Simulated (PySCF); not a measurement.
## Computed structure and properties of Er(Cp)3

System: Er(Cp)3 (singlet in the valence; each metal's 4f electrons, 11 of them, lie in its core potential, out of spins and levels); start: template (C3h). Method: PySCF 2.14.0, RKS PBE0, Er lcecp-1-SVP with ECP57, C def2-SVP, H def2-SVP; non-relativistic Hamiltonian with scalar-relativistic core potentials where named; density fitting; no spin-orbit coupling.

Input of the relaxation:

```python
mol = gto.M(atom='''
Er    -0.00000     0.00000    -0.00000
C      2.23609    -1.20998     0.00000
C      2.23612    -0.37392    -1.15080
C      2.23612     0.97890    -0.71120
C      2.23612     0.97890     0.71120
C      2.23612    -0.37392     1.15080
H      2.28609    -2.30000     0.00000
H      2.28612    -0.71074    -2.18740
H      2.28612     1.86072    -1.35190
H      2.28612     1.86072     1.35190
H      2.28612    -0.71074     2.18740
C     -0.07017     2.54150    -0.00000
C     -0.79423     2.12350    -1.15080
C     -1.96581     1.44709    -0.71120
C     -1.96581     1.44709     0.71120
C     -0.79423     2.12350     1.15080
H      0.84881     3.12981    -0.00000
H     -0.52754     2.33520    -2.18740
H     -2.75449     1.04947    -1.35190
H     -2.75449     1.04947     1.35190
H     -0.52754     2.33520     2.18740
C     -2.16591    -1.33152     0.00000
C     -1.44189    -1.74957    -1.15080
C     -0.27031    -2.42598    -0.71120
C     -0.27031    -2.42598     0.71120
C     -1.44189    -1.74957     1.15080
H     -3.13490    -0.82981     0.00000
H     -1.75858    -1.62447    -2.18740
H      0.46837    -2.91020    -1.35190
H      0.46837    -2.91020     1.35190
H     -1.75858    -1.62447     2.18740''',
    basis={'Er': 'lcecp-1-SVP', 'C': 'def2-SVP', 'H': 'def2-SVP'},
    ecp={'Er': 'lcecp-1-SVP'},
    charge=0, spin=0)
mf = dft.RKS(mol, xc='PBE0')
mf.grids.atom_grid = (50, 194)  # f atoms: unpruned, at least (60, 302)
mf = mf.density_fit()  # fitting sets: Er AutoAux, C def2-universal-JKFIT, H def2-universal-JKFIT
mf.conv_tol = 1e-08; mf.max_cycle = 55
mf.kernel(dm0)  # dm0: converged density of the start geometry
# quasi-Newton relaxation in Cartesian coordinates to a largest gradient under 0.00045 Eh/bohr, steps kept in the point group
```

Run from Python with OMP_NUM_THREADS=8; the lines above give its settings. Where DIIS fails, smearing, a level shift and second-order steps follow.
It took 5.5 min on 8 threads of Arm Neoverse V1 (shared host), from the converged density of the start.

Course of the relaxation:

```
step  energy above end (eV)  largest force component within the symmetry (eV/Å)
   0                 0.8012                                               1.237
   1                 0.4433                                               0.651
   2                 0.1679                                               0.249
   3                 0.0687                                               0.126
   4                 0.0224                                               0.089
   5                 0.0040                                               0.043
   6                 0.0006                                               0.023
   7                 0.0002                                               0.010
   8                 0.0001                                               0.008
   9                 0.0000                                               0.006
```

Relaxed geometry (C3h):

```xyz
31

Er    0.0000    0.0000    0.0000
C     2.4365   -1.2141    0.0000
C     2.4007   -0.3858   -1.1434
C     2.3912    0.9652   -0.7056
C     2.3912    0.9652    0.7056
C     2.4007   -0.3858    1.1434
H     2.4728   -2.3018    0.0000
H     2.4385   -0.7226   -2.1807
H     2.4058    1.8436   -1.3502
H     2.4058    1.8436    1.3502
H     2.4385   -0.7226    2.1807
C    -0.1668    2.7171    0.0000
C    -0.8662    2.2719   -1.1434
C    -2.0315    1.5882   -0.7056
C    -2.0315    1.5882    0.7056
C    -0.8662    2.2719    1.1434
H     0.7570    3.2924    0.0000
H    -0.5935    2.4731   -2.1807
H    -2.7995    1.1617   -1.3502
H    -2.7995    1.1617    1.3502
H    -0.5935    2.4731    2.1807
C    -2.2697   -1.5030    0.0000
C    -1.5344   -1.8861   -1.1434
C    -0.3597   -2.5534   -0.7056
C    -0.3597   -2.5534    0.7056
C    -1.5344   -1.8861    1.1434
H    -3.2298   -0.9906    0.0000
H    -1.8450   -1.7505   -2.1807
H     0.3937   -3.0053   -1.3502
H     0.3937   -3.0053    1.3502
H    -1.8450   -1.7505    2.1807
```

| contact | Å |
| --- | --- |
| Er1–C4 (Cp) | 2.673 |
| Er1–C14 (Cp) | 2.673 |
| Er1–C24 (Cp) | 2.673 |

On the finer grid (75, 302):

* HOMO: -5.63 eV
* LUMO: -1.34 eV
* Dipole about the centre of mass: 0.00 D
* Set of Mulliken populations of Er1 outside the core potential: s 2.35, p 6.48, d 1.45, f 0.04
* D3(BJ) dispersion energy (not in the energies): -1.011 eV

```json
{"atom": "Er1", "Mulliken (e)": "0.68", "Löwdin (e)": "0.24", "spin (e)": "0.00"}
{"atom": "C2", "Mulliken (e)": "-0.04", "Löwdin (e)": "-0.05", "spin (e)": "0.00"}
{"atom": "C3", "Mulliken (e)": "-0.13", "Löwdin (e)": "-0.07", "spin (e)": "0.00"}
{"atom": "C4", "Mulliken (e)": "-0.09", "Löwdin (e)": "-0.06", "spin (e)": "0.00"}
{"atom": "C5", "Mulliken (e)": "-0.09", "Löwdin (e)": "-0.06", "spin (e)": "0.00"}
{"atom": "C6", "Mulliken (e)": "-0.13", "Löwdin (e)": "-0.07", "spin (e)": "0.00"}
{"atom": "H7", "Mulliken (e)": "0.04", "Löwdin (e)": "0.04", "spin (e)": "0.00"}
{"atom": "H8", "Mulliken (e)": "0.05", "Löwdin (e)": "0.05", "spin (e)": "0.00"}
{"atom": "H9", "Mulliken (e)": "0.05", "Löwdin (e)": "0.05", "spin (e)": "0.00"}
{"atom": "H10", "Mulliken (e)": "0.05", "Löwdin (e)": "0.05", "spin (e)": "0.00"}
{"atom": "H11", "Mulliken (e)": "0.05", "Löwdin (e)": "0.05", "spin (e)": "0.00"}
{"atom": "C12", "Mulliken (e)": "-0.04", "Löwdin (e)": "-0.05", "spin (e)": "0.00"}
{"atom": "C13", "Mulliken (e)": "-0.13", "Löwdin (e)": "-0.07", "spin (e)": "0.00"}
{"atom": "C14", "Mulliken (e)": "-0.09", "Löwdin (e)": "-0.06", "spin (e)": "0.00"}
{"atom": "C15", "Mulliken (e)": "-0.09", "Löwdin (e)": "-0.06", "spin (e)": "0.00"}
{"atom": "C16", "Mulliken (e)": "-0.13", "Löwdin (e)": "-0.07", "spin (e)": "0.00"}
{"atom": "H17", "Mulliken (e)": "0.04", "Löwdin (e)": "0.04", "spin (e)": "0.00"}
{"atom": "H18", "Mulliken (e)": "0.05", "Löwdin (e)": "0.05", "spin (e)": "0.00"}
{"atom": "H19", "Mulliken (e)": "0.05", "Löwdin (e)": "0.05", "spin (e)": "0.00"}
{"atom": "H20", "Mulliken (e)": "0.05", "Löwdin (e)": "0.05", "spin (e)": "0.00"}
{"atom": "H21", "Mulliken (e)": "0.05", "Löwdin (e)": "0.05", "spin (e)": "0.00"}
{"atom": "C22", "Mulliken (e)": "-0.04", "Löwdin (e)": "-0.05", "spin (e)": "0.00"}
{"atom": "C23", "Mulliken (e)": "-0.13", "Löwdin (e)": "-0.07", "spin (e)": "0.00"}
{"atom": "C24", "Mulliken (e)": "-0.09", "Löwdin (e)": "-0.06", "spin (e)": "0.00"}
{"atom": "C25", "Mulliken (e)": "-0.09", "Löwdin (e)": "-0.06", "spin (e)": "0.00"}
{"atom": "C26", "Mulliken (e)": "-0.13", "Löwdin (e)": "-0.07", "spin (e)": "0.00"}
{"atom": "H27", "Mulliken (e)": "0.04", "Löwdin (e)": "0.04", "spin (e)": "0.00"}
{"atom": "H28", "Mulliken (e)": "0.05", "Löwdin (e)": "0.05", "spin (e)": "0.00"}
{"atom": "H29", "Mulliken (e)": "0.05", "Löwdin (e)": "0.05", "spin (e)": "0.00"}
{"atom": "H30", "Mulliken (e)": "0.05", "Löwdin (e)": "0.05", "spin (e)": "0.00"}
{"atom": "H31", "Mulliken (e)": "0.05", "Löwdin (e)": "0.05", "spin (e)": "0.00"}
```

The 4f levels lie in the core potential and are missing. Their spin isn't counted.

On the grid (50, 194), as all that follows. Harmonic modes: a minimum within the noise of the softest modes; lowest 42 cm⁻¹ (negative: unstable), highest 3275 cm⁻¹, zero-point energy 6.856 eV.

Taking off one Cp (charge -1, singlet; the rest: singlet) in vacuum, both parts rigid, costs 7.81 eV; the small basis without counterpoise inflates it. Most of it is the attraction of opposite charges; other ways to part are cheaper, and one spin state was tried for the rest.

One start shape was tried, so this needn't be the lowest isomer.

An lcecp potential fixes the number of 4f electrons, so in runs with it no electron can move into or out of that shell.
